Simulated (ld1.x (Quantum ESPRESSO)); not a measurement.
# PBE PAW dataset for zinc, scalar-relativistic all-electron reference.

Input for ld1.x (Quantum ESPRESSO) 7.5:

```
&input
   title='Zn', zed=30., rel=1, dft='PBE', iswitch=3,
   config='[Ar] 3d10 4s1 4p0 4f-2',
   nld=4, rlderiv=1.60, eminld=-12.0, emaxld=5.0, deld=0.04
 /
 &inputp
   pseudotype=3, lpaw=.true., tm=.true., lloc=-1, rcloc=0.90,
   nlcc=.true., new_core_ps=.true.,
   which_augfun='BESSEL', rmatch_augfun=0.80,
   file_pseudopw='Zn.UPF', file_wfcaegen='ae.wfc', file_wfcncgen='nc.wfc', file_beta='beta', file_chi='chi', file_wfcusgen='us.wfc'
 /
7
3S  1  0   2.00   0.00  0.90  1.10  0.0
4S  2  0   1.00   0.00  0.90  1.10  0.0
3P  2  1   6.00   0.00  1.20  1.45  0.0
4P  3  1   0.00   0.00  1.20  1.45  0.0
3D  3  2  10.00   0.00  1.00  1.25  0.0
3D  3  2   0.00  -1.10  1.00  1.25  0.0
4F  4  3  -2.00  -0.15  1.20  1.45  0.0
 &test
   configts(1)='3s2 3p6 3d10 4s1 4p0'
 /
```

Command:

```bash
ld1.x < Zn.in > Zn.out
```

Output (shortened: banner, matrices, multipoles, cross overlaps and the repeated all-electron block are left out):

```
Program LD1 v.7.5

     !!!!!!!!!!!!!!!!!!! WARNING !!!!!!!!!!!!!!!!!!!!!!!
     Message from routine ld1_readin:
     US requires at least two energies per channel 4F
     !!!!!!!!!!!!!!!!!!!!!!!!!!!!!!!!!!!!!!!!!!!!!!!!!!!
     --------------------------- All-electron run ----------------------------

     Zn
     scalar relativistic calculation

     atomic number is 30.00
     dft =PBE   lsd =0 sic =0 latt =0  beta=0.20 tr2=1.0E-14
     Exchange-correlation= PBE
                           (   1   4   3   4   0   0   0)
     mesh =1201 r(mesh) =  99.36527 a.u. xmin = -7.00 dx = 0.01250
     1 Ry =  13.60569312 eV, c = 137.03599908

     n l     nl                  e(Ry)          e(Ha)          e(eV)
     1 0     1S 1( 2.00)      -700.8427      -350.4213     -9535.4506
     2 0     2S 1( 2.00)       -85.8347       -42.9173     -1167.8400
     2 1     2P 1( 6.00)       -74.4948       -37.2474     -1013.5532
     3 0     3S 1( 2.00)       -10.2090        -5.1045      -138.8999
     3 1     3P 1( 6.00)        -6.8416        -3.4208       -93.0845
     3 2     3D 1(10.00)        -1.4523        -0.7262       -19.7601
     4 0     4S 1( 1.00)        -1.0288        -0.5144       -13.9976
     4 1     4P 1( 0.00)        -0.5716        -0.2858        -7.7776

     final scf error:  7.7E-15 reached in  33 iterations

     Etot =   -3591.314101 Ry,   -1795.657050 Ha,  -48862.317563 eV

     Ekin =    3648.525534 Ry,    1824.262767 Ha,   49640.718766 eV
     Encl =   -8633.944473 Ry,   -4316.972237 Ha, -117470.798947 eV
     Eh   =    1536.713277 Ry,     768.356639 Ha,   20908.049269 eV
     Exc  =    -142.608439 Ry,     -71.304219 Ha,   -1940.286651 eV

     normalization and overlap integrals

     s(1S/1S) =  1.000000  <r> =   0.0503  <r2> =    0.0034  r(max) =   0.0329
     s(2S/2S) =  1.000000  <r> =   0.2262  <r2> =    0.0604  r(max) =   0.1894
     s(2P/2P) =  1.000000  <r> =   0.1983  <r2> =    0.0482  r(max) =   0.1513
     s(3S/3S) =  1.000000  <r> =   0.6813  <r2> =    0.5366  r(max) =   0.5908
     s(3P/3P) =  1.000000  <r> =   0.7137  <r2> =    0.6021  r(max) =   0.5908
     s(3D/3D) =  1.000000  <r> =   0.8969  <r2> =    1.0766  r(max) =   0.5691
     s(4S/4S) =  1.000000  <r> =   2.4011  <r2> =    6.6447  r(max) =   1.9864
     s(4P/4P) =  1.000000  <r> =   3.1548  <r2> =   11.5875  r(max) =   2.5505

     ------------------------ End of All-electron run ------------------------

     --------------------- Generating PAW atomic setup --------------------

      Generating local potential from pseudized AE potential:
      Matching radius rcloc =   0.9000

      Local pseudo, rcloc= 0.904 Estimated cut-off energy=    30.08 Ry

      Computing core charge for nlcc:

       r > 0.31 : true rho core
      Core charge pseudized with two Bessel functions
      Integrated core pseudo-charge :   7.67
      Wfc-us  3S rcutus= 1.104  Estimated cut-off energy=    44.15 Ry
      Wfc-us  4S rcutus= 1.104  Estimated cut-off energy=    89.67 Ry
      Wfc-us  3P rcutus= 1.453  Estimated cut-off energy=    41.17 Ry
      Wfc-us  4P rcutus= 1.453  Estimated cut-off energy=    78.27 Ry
      Wfc-us  3D rcutus= 1.251  Estimated cut-off energy=    74.28 Ry
      Wfc-us  3D rcutus= 1.251  Estimated cut-off energy=    77.16 Ry
      Wfc-us  4F rcutus= 1.453  Estimated cut-off energy=    65.79 Ry

     Required augmentation: BESSEL   radius:    0.800000
     Suggested rho cutoff for augmentation: 237.04 Ry

     Estimated PAW energy = -549.134512 Ryd

     ------------------- End of pseudopotential generation -------------------

     Computing logarithmic derivative in   1.59611
     Computing logarithmic derivative in   1.59611
     Computing the partial wave expansion
     R is outside the sphere for l=    0 j= 0.00
     R is outside the sphere for l=    0 j= 0.00
     R is outside the sphere for l=    1 j= 0.00
     R is outside the sphere for l=    1 j= 0.00
     R is outside the sphere for l=    2 j= 0.00
     R is outside the sphere for l=    2 j= 0.00
     R is outside the sphere for l=    3 j= 0.00

     ---------------------- Testing the pseudopotential ----------------------

     Zn
     scalar relativistic calculation

     atomic number is 30.00   valence charge is 20.00
     dft = SLA  PW   PBX  PBC   lsd =0 sic =0 latt =0  beta=0.20 tr2=1.0E-14
     mesh =1201 r(mesh) =  99.36527 xmin = -7.00 dx = 0.01250

     n l     nl             e AE (Ry)        e PS (Ry)    De AE-PS (Ry)
     1 0     3S   1( 2.00)      -10.20896      -10.20892       -0.00004
     2 1     3P   1( 6.00)       -6.84159       -6.84156       -0.00003
     3 2     3D   1(10.00)       -1.45234       -1.45232       -0.00002
     2 0     4S   1( 1.00)       -1.02881       -1.02879       -0.00001
     3 1     4P   1( 0.00)       -0.57164       -0.57164       -0.00001

     eps = 1.0E-14  iter =  7

     Etot =   -3591.314101 Ry,   -1795.657050 Ha,  -48862.317563 eV
     Etotps =  -549.134514 Ry,    -274.567257 Ha,   -7471.355688 eV

     Ekin =     501.710455 Ry,     250.855228 Ha,    6826.118491 eV
     Encl =   -1297.124991 Ry,    -648.562496 Ha,  -17648.284573 eV
     Ehrt =     388.888598 Ry,     194.444299 Ha,    5291.098925 eV
     Ecxc =    -142.608577 Ry,     -71.304288 Ha,   -1940.288531 eV
     (Ecc =     -48.500323 Ry,     -24.250162 Ha,    -659.880514 eV)

     ---------------------- End of pseudopotential test ----------------------
```

The ghost test of this file was not conclusive. Its overlap operator is not positive definite in a basis up to 400 Ry (lowest eigenvalue p -3.43, f -1.31), so the file is unfit for use: the generalised eigenproblem breaks down once the basis is large enough, and its test numbers describe a broken file.

Generation and configuration tests took about 2.4 s on one core of a shared server CPU.

Transferability test of the new file with ld1.x, input:

```
&input
   title='Zn', zed=30., rel=1, dft='PBE', iswitch=2,
   config='[Ar] 3d10 4s1 4p0 4f-2'
 /
 &test
   file_pseudo='Zn.UPF', nconf=8,
   configts(1)='3s2 3p6 3d10 4s1 4p0',
   configts(2)='3s2 3p6 3d10 4s2 4p0',
   configts(3)='3s2 3p6 3d10 4s0 4p0',
   configts(4)='3s2 3p6 3d9 4s0 4p0',
   configts(5)='3s2 3p6 3d10 4s0 4p2',
   configts(6)='3s2 3p6 3d10 4s0 4p1',
   configts(7)='3s2 3p6 3d9 4s2 4p0',
   configts(8)='3s2 3p6 3d9 4s2 4p1'
 /
```

```bash
ld1.x < Zn.test.in > Zn.test.out
```

Pseudopotential blocks of its output, shortened (energy terms left out):

```
     ---------------------- Testing the pseudopotential ----------------------

     n l     nl             e AE (Ry)        e PS (Ry)    De AE-PS (Ry)
     1 0     3S   1( 2.00)      -10.20896      -10.20892       -0.00004
     2 1     3P   1( 6.00)       -6.84159       -6.84156       -0.00003
     3 2     3D   1(10.00)       -1.45234       -1.45232       -0.00002
     2 0     4S   1( 1.00)       -1.02881       -1.02879       -0.00001
     3 1     4P   1( 0.00)       -0.57164       -0.57164       -0.00001

     eps = 1.0E-14  iter =  7

     Etot =   -3591.314101 Ry,   -1795.657050 Ha,  -48862.317563 eV
     Etotps =  -549.134515 Ry,    -274.567257 Ha,   -7471.355688 eV

     ---------------------- End of pseudopotential test ----------------------

          ---------------------- Testing the pseudopotential ----------------------

     n l     nl             e AE (Ry)        e PS (Ry)    De AE-PS (Ry)
     1 0     3S   1( 2.00)       -9.49837       -9.50058        0.00221
     2 1     3P   1( 6.00)       -6.12995       -6.13111        0.00116
     3 2     3D   1(10.00)       -0.74529       -0.74651        0.00123
     2 0     4S   1( 2.00)       -0.43941       -0.43920       -0.00021
     3 1     4P   1( 0.00)       -0.08200       -0.08246        0.00046

     eps = 4.1E-15  iter = 15

     Etot =   -3592.040867 Ry,   -1796.020433 Ha,  -48872.205716 eV
     Etotps =  -549.861226 Ry,    -274.930613 Ha,   -7481.243098 eV
     dEtot_ae =      -0.726766 Ry
     dEtot_ps =      -0.726711 Ry,   Delta E=      -0.000055 Ry

     ---------------------- End of pseudopotential test ----------------------

          ---------------------- Testing the pseudopotential ----------------------

     n l     nl             e AE (Ry)        e PS (Ry)    De AE-PS (Ry)
     1 0     3S   1( 2.00)      -11.03312      -11.03021       -0.00291
     2 1     3P   1( 6.00)       -7.66650       -7.66476       -0.00174
     3 2     3D   1(10.00)       -2.26787       -2.26615       -0.00172
     2 0     4S   1( 0.00)       -1.69262       -1.69294        0.00033
     3 1     4P   1( 0.00)       -1.15083       -1.15166        0.00083

     eps = 5.8E-15  iter = 15

     Etot =   -3589.958585 Ry,   -1794.979293 Ha,  -48843.874834 eV
     Etotps =  -547.778721 Ry,    -273.889361 Ha,   -7452.909179 eV
     dEtot_ae =       1.355516 Ry
     dEtot_ps =       1.355793 Ry,   Delta E=      -0.000278 Ry

     ---------------------- End of pseudopotential test ----------------------

          ---------------------- Testing the pseudopotential ----------------------

     n l     nl             e AE (Ry)        e PS (Ry)    De AE-PS (Ry)
     1 0     3S   1( 2.00)      -12.57409      -12.59983        0.02574  !
     2 1     3P   1( 6.00)       -9.19206       -9.20812        0.01606  !
     3 2     3D   1( 9.00)       -3.72772       -3.74605        0.01834  !
     2 0     4S   1( 0.00)       -2.61361       -2.61316       -0.00045
     3 1     4P   1( 0.00)       -1.95828       -1.98943        0.03116  !

     eps = 4.0E-15  iter = 17

     Etot =   -3586.979404 Ry,   -1793.489702 Ha,  -48803.341013 eV
     Etotps =  -544.793143 Ry,    -272.396571 Ha,   -7412.288313 eV
     dEtot_ae =       4.334696 Ry
     dEtot_ps =       4.341372 Ry,   Delta E=      -0.006675 Ry

     ---------------------- End of pseudopotential test ----------------------

          ---------------------- Testing the pseudopotential ----------------------

     n l     nl             e AE (Ry)        e PS (Ry)    De AE-PS (Ry)
     1 0     3S   1( 2.00)       -9.80112       -9.79280       -0.00832  !
     2 1     3P   1( 6.00)       -6.43349       -6.42700       -0.00649  !
     3 2     3D   1(10.00)       -1.04121       -1.03564       -0.00556  !
     2 0     4S   1( 0.00)       -0.62419       -0.62433        0.00014
     3 1     4P   1( 2.00)       -0.21038       -0.21007       -0.00031

     eps = 4.4E-15  iter = 22

     Etot =   -3591.264871 Ry,   -1795.632436 Ha,  -48861.647761 eV
     Etotps =  -549.084768 Ry,    -274.542384 Ha,   -7470.678853 eV
     dEtot_ae =       0.049230 Ry
     dEtot_ps =       0.049746 Ry,   Delta E=      -0.000517 Ry

     ---------------------- End of pseudopotential test ----------------------

          ---------------------- Testing the pseudopotential ----------------------

     n l     nl             e AE (Ry)        e PS (Ry)    De AE-PS (Ry)
     1 0     3S   1( 2.00)      -10.34465      -10.33613       -0.00852  !
     2 1     3P   1( 6.00)       -6.97744       -6.97017       -0.00727  !
     3 2     3D   1(10.00)       -1.58374       -1.57752       -0.00622  !
     2 0     4S   1( 0.00)       -1.11084       -1.11032       -0.00053
     3 1     4P   1( 1.00)       -0.63824       -0.63781       -0.00042

     eps = 4.3E-15  iter = 19

     Etot =   -3590.849298 Ry,   -1795.424649 Ha,  -48855.993599 eV
     Etotps =  -548.669571 Ry,    -274.334785 Ha,   -7465.029808 eV
     dEtot_ae =       0.464803 Ry
     dEtot_ps =       0.464944 Ry,   Delta E=      -0.000141 Ry

     ---------------------- End of pseudopotential test ----------------------

          ---------------------- Testing the pseudopotential ----------------------

     n l     nl             e AE (Ry)        e PS (Ry)    De AE-PS (Ry)
     1 0     3S   1( 2.00)      -10.75763      -10.78342        0.02579  !
     2 1     3P   1( 6.00)       -7.37658       -7.39162        0.01504  !
     3 2     3D   1( 9.00)       -1.93404       -1.95163        0.01759  !
     2 0     4S   1( 2.00)       -1.16804       -1.16700       -0.00105
     3 1     4P   1( 0.00)       -0.65977       -0.66594        0.00617  !

     eps = 8.4E-15  iter = 21

     Etot =   -3590.725187 Ry,   -1795.362593 Ha,  -48854.304978 eV
     Etotps =  -548.537646 Ry,    -274.268823 Ha,   -7463.234883 eV
     dEtot_ae =       0.588914 Ry
     dEtot_ps =       0.596868 Ry,   Delta E=      -0.007954 Ry

     ---------------------- End of pseudopotential test ----------------------

          ---------------------- Testing the pseudopotential ----------------------

     n l     nl             e AE (Ry)        e PS (Ry)    De AE-PS (Ry)
     1 0     3S   1( 2.00)      -10.15994      -10.17319        0.01325  !
     2 1     3P   1( 6.00)       -6.77861       -6.78081        0.00220
     3 2     3D   1( 9.00)       -1.33743       -1.34333        0.00590  !
     2 0     4S   1( 2.00)       -0.63629       -0.63150       -0.00479
     3 1     4P   1( 1.00)       -0.19071       -0.19230        0.00159

     eps = 9.2E-15  iter = 22

     Etot =   -3591.140966 Ry,   -1795.570483 Ha,  -48859.961944 eV
     Etotps =  -548.957165 Ry,    -274.478582 Ha,   -7468.942723 eV
     dEtot_ae =       0.173135 Ry
     dEtot_ps =       0.177350 Ry,   Delta E=      -0.004215 Ry

     ---------------------- End of pseudopotential test ----------------------
```
